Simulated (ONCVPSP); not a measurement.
## Plane-wave convergence, ONCV potential for Cu

copper, optimised norm-conserving Vanderbilt (ONCV), made with ONCVPSP 4.0.1 (PBE, fully relativistic). Core [Ne], reference 3s2 3p6 3d10 4s1. Waves: 3s+4s: rc 1.20 bohr, ncon 3, nbas 7, qcut 11 1/bohr, 2 projectors; 3p: rc 0.75 bohr, ncon 4, nbas 8, qcut 10.3 1/bohr, 2 projectors, debl 3.1 Ha; 3d: rc 1.20 bohr, ncon 4, nbas 9, qcut 12.2 1/bohr, 3 projectors, debl 3.7 Ha; f scattering state at 0.26 Ha: rc 1.00 bohr, ncon 3, nbas 7, qcut 12.5 1/bohr, 1 projector. Local part: polynomial inside 0.60 bohr (lpopt 5, dvloc0 0 Ha). Core correction: polynomial model core, fcfact 0.45.

Open shells are filled in proportion to 2j + 1.

Task: For each optimised wave give the share of its norm inside rc, the residual kinetic energy above qcut (Ha) and the cutoffs (Ha) for errors of 10, 1, 0.1 and 0.01 mHa per electron.

Result:

```json
{"wave": "3s", "norm inside rc": "0.947", "residual KE": "5.5e-07", "10 mHa": "26.6", "1 mHa": "38.1", "0.1 mHa": "46.2", "0.01 mHa": "52.6"}
{"wave": "4s", "norm inside rc": "0.031", "residual KE": "1.6e-07", "10 mHa": "9.1", "1 mHa": "29.9", "0.1 mHa": "41.3", "0.01 mHa": "49.6"}
{"wave": "3p j=3/2", "norm inside rc": "0.556", "residual KE": "1.4e-03", "10 mHa": "33.3", "1 mHa": "70.4", "0.1 mHa": "330.5", "0.01 mHa": "386.4"}
{"wave": "p projector 2 j=3/2", "norm inside rc": "0.042", "residual KE": "1.5e-04", "10 mHa": "26.1", "1 mHa": "35.5", "0.1 mHa": "65.9", "0.01 mHa": "317.8"}
{"wave": "3p j=1/2", "norm inside rc": "0.571", "residual KE": "1.2e-03", "10 mHa": "34.3", "1 mHa": "63.4", "0.1 mHa": "327.4", "0.01 mHa": "384.5"}
{"wave": "p projector 2 j=1/2", "norm inside rc": "0.042", "residual KE": "1.2e-04", "10 mHa": "26.9", "1 mHa": "36.6", "0.1 mHa": "62.7", "0.01 mHa": "296.6"}
{"wave": "3d j=5/2", "norm inside rc": "0.702", "residual KE": "4.5e-05", "10 mHa": "54.1", "1 mHa": "63.1", "0.1 mHa": "71.0", "0.01 mHa": "318.8"}
{"wave": "d projector 2 j=5/2", "norm inside rc": "0.085", "residual KE": "1.1e-04", "10 mHa": "55.2", "1 mHa": "66.2", "0.1 mHa": "76.1", "0.01 mHa": "224.0"}
{"wave": "d projector 3 j=5/2", "norm inside rc": "0.097", "residual KE": "6.0e-04", "10 mHa": "61.4", "1 mHa": "72.4", "0.1 mHa": "102.2", "0.01 mHa": "196.4"}
{"wave": "3d j=3/2", "norm inside rc": "0.709", "residual KE": "4.3e-05", "10 mHa": "54.2", "1 mHa": "63.2", "0.1 mHa": "71.1", "0.01 mHa": "267.3"}
{"wave": "d projector 2 j=3/2", "norm inside rc": "0.085", "residual KE": "1.2e-04", "10 mHa": "55.1", "1 mHa": "66.3", "0.1 mHa": "76.2", "0.01 mHa": "227.0"}
{"wave": "d projector 3 j=3/2", "norm inside rc": "0.097", "residual KE": "6.2e-04", "10 mHa": "61.5", "1 mHa": "72.5", "0.1 mHa": "102.6", "0.01 mHa": "197.2"}
{"wave": "f projector 1 j=7/2", "norm inside rc": "0.000", "residual KE": "2.3e-10", "10 mHa": "0.5", "1 mHa": "1.0", "0.1 mHa": "2.5", "0.01 mHa": "8.4"}
{"wave": "f projector 1 j=5/2", "norm inside rc": "0.000", "residual KE": "2.3e-10", "10 mHa": "0.5", "1 mHa": "1.0", "0.1 mHa": "2.5", "0.01 mHa": "8.4"}
```

The occupied waves need 70 Ha and 330 Ha for 1 and 0.1 mHa. Rows with under 1 % of the norm inside rc give no meaningful cutoff. 1 of 4 tests not solved or not reliable.

Time and hardware: the ONCVPSP run behind this needed 9.4 s on one thread (processor not recorded).
